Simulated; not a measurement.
`C[O][Ga]([NH2])[F]` + `[NH2][GeH3]` → `[NH2][Ga]([F])[GeH3]` + `CON`  (formal exchange of groups at a Ga–O bond)

Gas-phase electronic energies from the program, PBE0-D4/def2-TZVP geometries. CCSD(T)/CBS is the MP2 limit (def2-TZVPP, def2-QZVPP) plus CCSD(T) − MP2 in def2-TZVPP, frozen cores. This one scheme is used for every species. Functionals use def2-TZVPP. B3LYP here is the variant with VWN-RPA as its local correlation; programs differ in this. For Ga, Ge outer-core shells are correlated without core-valence functions, which leaves a few kJ/mol of doubt a bond. Scalar relativity is left out up to krypton. One conformer a species, not always the lowest.

`C[O][Ga]([NH2])[F]`:

```xyz
10

C    -0.278   -0.196    1.949
O     0.252    0.456    0.816
Ga   -0.031   -0.107   -0.831
N     0.533    0.755   -2.304
F    -1.012   -1.552   -1.003
H     0.539   -0.500    2.612
H    -0.864   -1.086    1.698
H    -0.925    0.495    2.500
H     1.259    1.448   -2.244
H     0.528    0.287   -3.194
```

`[NH2][GeH3]`:

Cartesian coordinates in Å:
```
N -0.228 -1.124 -0.185
Ge 0.005 0.656 0.232
H -0.515 -1.282 -1.142
H 0.589 -1.692 -0.006
H 0.387 0.718 1.718
H 1.101 1.371 -0.594
H -1.339 1.354 -0.023
```

`[NH2][Ga]([F])[GeH3]`:

Cartesian coordinates in Å:
```
N 1.611 1.258 -0.498
Ga 0.418 -0.087 -0.662
F 0.673 -0.988 -2.159
Ge -1.370 -0.767 0.814
H 1.648 1.896 0.277
H 2.319 1.444 -1.188
H -2.720 -0.673 0.088
H -1.159 -2.218 1.269
H -1.419 0.135 2.059
```

`CON`:

Cartesian coordinates in Å:
```
C -0.985 0.282 -0.028
O 0.008 -0.696 -0.217
N 1.267 -0.133 0.108
H -0.822 1.150 -0.676
H -1.021 0.620 1.014
H -1.931 -0.196 -0.288
H 1.651 -0.755 0.814
H 1.832 -0.272 -0.726
```

```json
{"level": "PBE-D4", "ΔE (kcal/mol)": "43.4", "difference from CCSD(T)/CBS": "-8.1"}
{"level": "r2SCAN-D4", "ΔE (kcal/mol)": "48.6", "difference from CCSD(T)/CBS": "-2.9"}
{"level": "PBE0-D4", "ΔE (kcal/mol)": "46.4", "difference from CCSD(T)/CBS": "-5.1"}
{"level": "B3LYP-D4", "ΔE (kcal/mol)": "47.6", "difference from CCSD(T)/CBS": "-3.9"}
{"level": "ωB97X-V", "ΔE (kcal/mol)": "49.1", "difference from CCSD(T)/CBS": "-2.4"}
{"level": "ωB97M-V", "ΔE (kcal/mol)": "48.9", "difference from CCSD(T)/CBS": "-2.6"}
{"level": "B2PLYP", "ΔE (kcal/mol)": "51.1", "difference from CCSD(T)/CBS": "-0.4"}
{"level": "PBE", "ΔE (kcal/mol)": "43.2", "difference from CCSD(T)/CBS": "-8.3"}
{"level": "r2SCAN", "ΔE (kcal/mol)": "48.6", "difference from CCSD(T)/CBS": "-2.9"}
{"level": "PBE0", "ΔE (kcal/mol)": "46.3", "difference from CCSD(T)/CBS": "-5.2"}
{"level": "B3LYP", "ΔE (kcal/mol)": "47.2", "difference from CCSD(T)/CBS": "-4.3"}
{"level": "HF/def2-TZVPP", "ΔE (kcal/mol)": "55.8", "difference from CCSD(T)/CBS": "4.3"}
{"level": "MP2/def2-TZVPP", "ΔE (kcal/mol)": "56.4", "difference from CCSD(T)/CBS": "4.9"}
{"level": "SCS-MP2/def2-TZVPP", "ΔE (kcal/mol)": "55.4", "difference from CCSD(T)/CBS": "3.9"}
{"level": "CCSD/def2-TZVPP", "ΔE (kcal/mol)": "52.6", "difference from CCSD(T)/CBS": "1.1"}
{"level": "CCSD(T)/def2-TZVPP", "ΔE (kcal/mol)": "52.1", "difference from CCSD(T)/CBS": "0.6"}
{"level": "HF/def2-QZVPP", "ΔE (kcal/mol)": "56.3", "difference from CCSD(T)/CBS": "4.8"}
{"level": "MP2/def2-QZVPP", "ΔE (kcal/mol)": "56.2", "difference from CCSD(T)/CBS": "4.7"}
{"level": "SCS-MP2/def2-QZVPP", "ΔE (kcal/mol)": "55.6", "difference from CCSD(T)/CBS": "4.1"}
{"level": "HF/CBS(def2)", "ΔE (kcal/mol)": "56.4", "difference from CCSD(T)/CBS": "4.9"}
{"level": "MP2/CBS(def2)", "ΔE (kcal/mol)": "55.8", "difference from CCSD(T)/CBS": "4.3"}
{"level": "CCSD/CBS(def2)", "ΔE (kcal/mol)": "52.1", "difference from CCSD(T)/CBS": "0.6"}
{"level": "CCSD(T)/CBS", "ΔE (kcal/mol)": "51.5", "difference from CCSD(T)/CBS": "0"}
```

Largest T1 diagnostic among the species: 0.013.

From PBE to PBE0 (25 % exact exchange), in def2-TZVPP and without D4, ΔE moves by +3.1 kcal/mol.

CCSD(T)/CBS has its own doubt, a few kJ/mol and more with outer-core shells, so smaller differences from it don't rank the levels.

Wall times of runs on species here (7 to 10 atoms): PBE-D4/def2-TZVPP single point (4 runs), 1.2 to 3.5 s each on 2 to 4 threads; B3LYP-D4/def2-TZVPP single point (4 runs), 1.9 to 6 s each on 2 to 4 threads; B97M-V/def2-TZVPP single point (3 runs), 4.5 to 7.5 s each on 2 to 4 threads; MP2/def2-QZVPP single point (3 runs), 7.5 to 17 s each on 2 to 4 threads, plus one NVIDIA H100 GPU for one of the runs; CCSD(T)/def2-TZVPP single point (4 runs), 3.1 s to 2.6 min each on 2 to 4 threads, plus one NVIDIA H100 GPU for 2 of the runs; PBE0-D4/def2-TZVP vibrational analysis (3 runs), 38 s to 1.8 min each on 2 to 4 threads. They ran on AMD EPYC 7R13 or Arm Neoverse V2 (where recorded). Some hosts and some GPUs were shared, so the times are rough. The program was a development build.
